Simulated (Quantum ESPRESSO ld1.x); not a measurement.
Ac3+, 86 electrons, occupied as [Hg] 6p5 5f1 (not the ground configuration). Calculated with ld1.x of Quantum ESPRESSO 7.5: Dirac Kohn-Sham, relativistic LDA (MacDonald-Vosko exchange, VWN5 correlation), spin-unpolarised, spherical densities, point nucleus; open shells are shared between the two j in proportion to 2j + 1.

Normalised radial functions P(r) = r R(r) (large component), r in bohr:

r           7s1/2    5f7/2    7p3/2
0.000926   0.0254   0.0000   0.0004
0.001087   0.0282   0.0000   0.0006
0.001285   0.0313   0.0000   0.0008
0.001509   0.0345   0.0000   0.0011
0.001784   0.0380   0.0000   0.0014
0.002094   0.0414   0.0000   0.0019
0.002477   0.0450   0.0000   0.0026
0.002907   0.0483   0.0000   0.0034
0.003439   0.0514   0.0000   0.0046
0.004035   0.0538   0.0000   0.0061
0.004774   0.0556   0.0000   0.0080
0.005602   0.0561   0.0000   0.0105
0.006627   0.0549   0.0000   0.0137
0.007777   0.0519   0.0000   0.0176
0.009199   0.0460   0.0000   0.0227
0.0108     0.0374   0.0001   0.0284
0.01277    0.0250   0.0002   0.0356
0.01499    0.0099   0.0003   0.0432
0.01773   -0.0091   0.0005   0.0518
0.02097   -0.0303   0.0010   0.0604
0.02461   -0.0508   0.0017   0.0675
0.02911   -0.0697   0.0031   0.0724
0.03416   -0.0818   0.0053   0.0728
0.04041   -0.0841   0.0090   0.0667
0.04742   -0.0729   0.0148   0.0527
0.0561    -0.0451   0.0244   0.0286
0.06583   -0.0048   0.0383  -0.0026
0.07788    0.0456   0.0597  -0.0403
0.09139    0.0901   0.0882  -0.0741
0.1081     0.1175   0.1278  -0.0975
0.1269     0.1111   0.1746  -0.0983
0.1501     0.0636   0.2303  -0.0697
0.1761    -0.0133   0.2836  -0.0156
0.2083    -0.1017   0.3294   0.0562
0.2445    -0.1584   0.3507   0.1162
0.2892    -0.1551   0.3360   0.1428
0.3394    -0.0809   0.2770   0.1153
0.4015     0.0492   0.1643   0.0321
0.4711     0.1730   0.0142  -0.0753
0.5573     0.2395  -0.1732  -0.1740
0.6593     0.1970  -0.3679  -0.2119
0.7736     0.0570  -0.5360  -0.1663
0.9152    -0.1425  -0.6725  -0.0391
1.074     -0.3059  -0.7520   0.1203
1.27      -0.3732  -0.7793   0.2692
1.491     -0.3005  -0.7568   0.3397
1.764     -0.0920  -0.6919   0.3025
2.07       0.1771  -0.6015   0.1579
2.448      0.4474  -0.4883  -0.0749
2.873      0.6163  -0.3741  -0.3137
3.399      0.6545  -0.2594  -0.5077
3.988      0.5667  -0.1657  -0.5855
4.718      0.4008  -0.0913  -0.5429
5.537      0.2383  -0.0449  -0.4180
6.549      0.1114  -0.0178  -0.2605
7.686      0.0430  -0.0061  -0.1355
9.092      0.0120  -0.0015  -0.0538
10.67      0.0027  -0.0003  -0.0173
12.62      0.0004  0.0000  -0.0038
14.81      0.0000  0.0000  -0.0006
17.52      0.0000  0.0000  -0.0001

7s1/2 (empty): eigenvalue -20.419 eV, 6 radial nodes at r = 0.0164, 0.0669, 0.172, 0.378, 0.813, 1.87 bohr, <r> = 3.46 bohr, 90 % of the charge inside 4.86 bohr. 5f7/2: eigenvalue -20.338 eV, 1 radial node at r = 0.478 bohr, <r> = 1.75 bohr, 90 % of the charge inside 2.84 bohr. 7p3/2 (empty): eigenvalue -14.627 eV, 5 radial nodes at r = 0.0650, 0.183, 0.422, 0.953, 2.33 bohr, <r> = 4.31 bohr, 90 % of the charge inside 6.07 bohr.

The run behind this needed 1.9 s of wall time on one thread (processor not recorded).
